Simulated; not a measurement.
A set of 12 reactions (hydrolysis), with CCSD(T)/CBS values in kJ/mol:

| reaction | ΔE |
| --- | --- |
| `CO[SiH](C)[SiH3]` + H₂O → `CO[SiH](C)O` + SiH₄ | -119.2 |
| `C[S][Ge][SH]` + H₂O → `C[S][Ge][OH]` + H₂S | 20.5 |
| `NCOC[SiH3]` + H₂O → `OCOC[SiH3]` + NH₃ | 5.3 |
| `ClC1BC1` + H₂O → `OC1BC1` + HCl | 36.0 |
| `[CH3][W]([NH2])(=[O])=[S]` + H₂O → `[CH3][W](=[O])([OH])=[S]` + NH₃ | -16.9 |
| `C[SiH2][Al]([CH3])[OH]` + H₂O → `[CH3][Al]([OH])[SiH2]O` + CH₄ | -79.7 |
| `CCB(C)O` + H₂O → `CB(O)CO` + CH₄ | 56.7 |
| `O=CC(F)[TeH]` + H₂O → `O=CC(O)F` + H₂Te | 11.8 |
| `BC[NH][GeH3]` + H₂O → `BCO` + `[NH2][GeH3]` | 11.7 |
| `B[SiH](F)[SiH2]N` + H₂O → `B[SiH](O)F` + `N[SiH3]` | -110.4 |
| `[NH]=[V]([NH2])([Cl])[Cl]` + H₂O → `[NH]=[V]([NH2])([OH])[Cl]` + HCl | 36.2 |
| `C[N](C)[Mo](=[O])(=[O])[F]` + H₂O → `[O]=[Mo](=[O])([OH])[F]` + `CNC` | 13.6 |

Isolated molecules relaxed with PBE0-D4/def2-TZVP; ΔE leaves out vibrations. CCSD(T)/CBS adds triple-zeta CCSD(T) − MP2 to the extrapolated MP2 energy (def2 sets, frozen cores). This one scheme is used for every species. Functionals use def2-TZVPP. B3LYP here is the variant with VWN-RPA as its local correlation; programs differ in this. Elements past krypton have def2 core potentials. For Ge, Mo, Te, V, W outer-core shells are correlated without core-valence functions, which leaves a few kJ/mol of doubt a bond. Scalar relativity is left out up to krypton. One conformer a species, not always the lowest. Close contacts that the SMILES don't draw, and that count in the energies: O···B 1.68 Å in `BCO`.

**Question.** Give the mean, mean absolute and largest difference (level minus CCSD(T)/CBS, kJ/mol) for: PBE-D4, r2SCAN-D4, PBE0-D4, B3LYP-D4, ωB97X-V, ωB97M-V, r2SCAN, PBE0, SCS-MP2/def2-TZVPP, CCSD(T)/def2-TZVPP, SCS-MP2/def2-QZVPP, HF/CBS(def2), MP2/CBS(def2), CCSD/CBS(def2). (An estimate is asked.)

**Answer.** The program gave:
| level | mean | mean absolute | largest |
| --- | --- | --- | --- |
| PBE-D4 | 0.7 | 8.3 | 26.6 |
| r2SCAN-D4 | -5.6 | 6.6 | -14.5 |
| PBE0-D4 | -0.1 | 6.7 | 17.6 |
| B3LYP-D4 | -5.2 | 5.7 | -13.2 |
| ωB97X-V | -9.4 | 9.4 | -21.0 |
| ωB97M-V | -8.2 | 8.2 | -17.3 |
| r2SCAN | -6.6 | 7.3 | -17.1 |
| PBE0 | -3.2 | 7.4 | -18.6 |
| SCS-MP2/def2-TZVPP | -4.6 | 7.8 | 19.4 |
| CCSD(T)/def2-TZVPP | -4.7 | 4.7 | -12.1 |
| SCS-MP2/def2-QZVPP | -1.9 | 5.8 | 21.6 |
| HF/CBS(def2) | -18.4 | 18.4 | -35.6 |
| MP2/CBS(def2) | 5.5 | 7.7 | 31.7 |
| CCSD/CBS(def2) | -2.2 | 2.3 | -6.2 |

The largest T1 diagnostic in the set is 0.030, for `[NH]=[V]([NH2])([OH])[Cl]` (customary mark 0.02).

CCSD(T)/CBS is a level of theory with its own doubt, and the functionals carry their triple-zeta basis error, so these figures describe this set and don't rank the functionals.

Wall times of runs on species here (2 to 15 atoms): PBE-D4/def2-TZVPP single point (34 runs), 0.2 to 15 s each on 2 to 4 threads, plus one NVIDIA H100 GPU for 3 of the runs; B97M-V/def2-TZVPP single point (25 runs), 0.55 to 16 s each on 2 to 4 threads, plus one NVIDIA H100 GPU for one of the runs; wB97M-V/def2-TZVPP single point (34 runs), 0.55 to 20 s each on 2 to 4 threads, plus one NVIDIA H100 GPU for 3 of the runs; PBE0-D4/def2-TZVP vibrational analysis (25 runs), 0.8 s to 4.7 min each on 2 to 4 threads, plus one NVIDIA H100 GPU for one of the runs. They ran on various AMD EPYC, Arm Neoverse and Intel Xeon processors (where recorded). Some hosts and some GPUs were shared, so the times are rough. The program was a development build.
